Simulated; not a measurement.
Q: The americium ion Am10+ is in [Hg] 6p5. Calculated with a radial shooting solver on a logarithmic mesh with Libxc functionals: scalar-relativistic Kohn-Sham, BLYP, spin-polarised, spherical densities, finite nucleus; Fermi nuclear charge, rms radius of each element as measured or else 0.836 A^(1/3) + 0.57 fm. Open shells are filled with parallel spins first. One electron is removed from 5p, 6s, 6p, 5d in turn, with full relaxation. Which removal costs least, and what does each cost?

A: 6p 162.62 eV; 6s 201.57 eV; 5d 285.82 eV; 5p 411.97 eV. The 6p electron leaves first.

Time and hardware: 5 timed runs behind this took 0.46 to 0.51 s of wall time each (median 0.47 s), on one thread (processor not recorded).
